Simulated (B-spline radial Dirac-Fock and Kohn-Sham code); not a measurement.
These are calculated numbers from a B-spline atomic structure program; the model is ΔSCF Dirac-Fock with Breit, self-energy and vacuum polarisation, finite nucleus, configuration average. Free neutral atoms.

Q: Order these X-ray lines by photon energy, lowest first.
A. Te Lα2
B. Mo Lα1
C. Zr Lβ6
D. Sb Lβ15
E. Fr Mγ
F. Tc Lβ4

A: C (2167.5 eV), B (2294.5 eV), F (2599.3 eV), E (3091.5 eV), A (3759.7 eV), D (4101.4 eV).
